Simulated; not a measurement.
AgCl, charge +1, doublet, at a GFN2-xTB geometry (such geometries of metal compounds can be far from the true shape) (the multiplicity is a formal guess) (all electrons, no relativity), with bond 1-2 at 1.25 times its length.

Input for the program:
Input:
```yaml
crystal:
  periodic: [false, false, false]
  atoms:
    - {symbol: Ag, position_ang: [0.00000000, 0.00000000, -1.17962637]}
    - {symbol: Cl, position_ang: [0.00000000, 0.00000000, 1.68007392]}
basis:
  gaussian:
    orbitals: 3-21G.json
hamiltonian:
  xc: pbe0
total_charge: 1
magnetization: {spin_polarized: true, initial_magnetization: 1}
scf: {lower_state_search: off}
```
The basis file holds 3-21G in the JSON format of the Basis Set Exchange.

What is the computed number of basis functions (PBE0/3-21G)?

52

Estimate the total energy that PBE0/3-21G returns for this input.

-5633.4386 Eh

What <S^2> does PBE0/3-21G give?

0.751
